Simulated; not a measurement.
Polarisabilities and homonuclear dispersion coefficients (atomic units). Code: a radial shooting solver on a logarithmic mesh with Libxc functionals. Model: non-relativistic Kohn-Sham, LB94 model potential, spin-polarised, spherical densities, point nucleus; open shells are filled with parallel spins first (spin-orbit coupling, left out, can overturn this in heavy ions). Response by self-consistent Sternheimer equations with the Hartree and adiabatic LDA kernel. For heavy and open-shell atoms this level of theory can miss by tens of per cent. "Uncoupled" leaves out the induced potential. Quadrupole and octupole values are given only where no p, d or f shell is open. The Sternheimer factor gamma scales a distant field gradient at the nucleus by 1 - gamma.

| species | configuration | alpha1 (bohr^3) | alpha1, uncoupled | alpha2 (bohr^5) | alpha3 (bohr^7) | C6 | C8 | Sternheimer gamma | recommended alpha1 |
|---|---|---|---|---|---|---|---|---|---|
| Si | [Ne] 3s2 3p2 | 39.91 | 59.06 | - | - | 321.8 | - | - | 37.3 +/- 0.7 |
| Se | [Ar] 3d10 4s2 4p4 | 24.92 | 37.47 | - | - | 202.8 | - | - | 28.9 +/- 1 |
| As | [Ar] 3d10 4s2 4p3 | 31.17 | 45.17 | - | - | 259.3 | - | - | 30 +/- 1 |
| Cu | [Ar] 3d10 4s1 | 30.99 | 44.93 | 220.7 | 3055 | 172.9 | 6771 | -10.6 | 46.5 +/- 0.5 |
| Nb | [Kr] 4d4 5s1 | 74.86 | 125.0 | - | - | 766.1 | - | - | 98 +/- 8 |
| V+ | [Ar] 3d4 | 11.60 | 14.14 | - | - | 43.05 | - | - | - |
| S3+ | [Ne] 3s2 3p1 | 5.214 | 8.862 | - | - | 13.58 | - | - | - |
| K2+ | [Ne] 3s2 3p5 | 4.063 | 6.498 | - | - | 13.99 | - | - | - |

Recommended values: Schwerdtfeger and Nagle, table of static dipole polarisabilities (2023 update), measured or computed.

Beside tabulated values, note that relativity, absent from the non-relativistic runs, is large for the heavy elements.

Run times: 8 timed runs behind this took 0.37 to 3 s of wall time each (median 0.73 s), on one thread (processor not recorded).
